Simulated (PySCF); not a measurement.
A PySCF script (with the pyscf-properties extension) for the NMR shieldings of `COC1=CO[SiH2][SiH2][Se]1`, C3H8O2SeSi2, on a GFN2-xTB geometry:

```python
import basis_set_exchange as bse
import numpy as np
from pyscf import gto, dft
from pyscf.prop import nmr

atoms = """
C     3.038188    0.043232   -0.214060
O     1.952501    0.923219   -0.369734
C     0.692320    0.415733   -0.421644
C     0.362613   -0.868103   -0.288497
O    -0.891746   -1.388267   -0.377531
Si   -2.308128   -0.987113    0.314124
Si   -2.340882    1.324687    0.372544
Se   -0.439449    1.911190   -0.811367
H     3.928893    0.669099   -0.230151
H     3.083289   -0.680737   -1.033513
H     2.982783   -0.490778    0.740324
H     1.109723   -1.627753   -0.095412
H    -3.205994   -1.676059   -0.602489
H    -2.370721   -1.566124    1.664095
H    -2.209577    1.963759    1.689765
H    -3.391411    2.042957   -0.347865
"""
names = dict.fromkeys(["C", "O", "Si", "Se", "H"], "pcSseg-1")
basis = {el: gto.basis.parse(bse.get_basis(n, elements=[el], fmt="nwchem")) for el, n in names.items()}
mol = gto.M(atom=atoms, basis=basis, charge=0, verbose=0)
mf = dft.RKS(mol, xc="PBE0")
mf.grids.level = 2
mf.grids.alignment = dft.numint.BLKSIZE   # the property module wants whole blocks of grid points
mf.conv_tol = 1e-9
mf.kernel()

calc = nmr.RKS(mf)   # GIAO
C = mf.mo_coeff
Co = C[:, mf.mo_occ > 0]
resp = mf.gen_response(singlet=True, hermi=2)
def vind(x):   # induced exchange potential for any number of trial vectors
    d = np.einsum("pi,xij,qj->xpq", C, 2 * x.reshape(-1, C.shape[1], Co.shape[1]), Co, optimize=True)
    return np.einsum("xpq,pi,qj->xij", resp(d - d.transpose(0, 2, 1)), C, Co, optimize=True).ravel()
mo1, _ = nmr.rhf.solve_mo1(calc, with_cphf=vind)
sigma = calc.kernel(mo1)
for i, s in enumerate(sigma):   # ppm
    print("%2d %-2s %9.2f" % (i, mol.atom_pure_symbol(i), np.trace(s) / 3))
```

**Question.** Give the expected output.

**Answer.** 
```
 0 C     130.37
 1 O     237.30
 2 C      36.21
 3 C      59.04
 4 O     287.85
 5 Si    383.36
 6 Si    419.47
 7 Se   1915.84
 8 H      27.67
 9 H      28.35
10 H      28.38
11 H      25.20
12 H      26.42
13 H      26.24
14 H      26.79
15 H      27.09
```

These numbers come from an equivalent density-fitted implementation of the same equations, which agrees with the script to about 0.01 ppm for H and up to a few tenths of a ppm for heavy atoms, so last digits may differ.

Relativistic effects, spin–orbit coupling among them, are left out; they matter for Se and for the light atoms bonded to it.

Size and cost of the density-fitted run: 214 basis functions, 97 s wall time on 1 thread of an Arm Neoverse N1, shared host; peak memory 0.97 GiB.
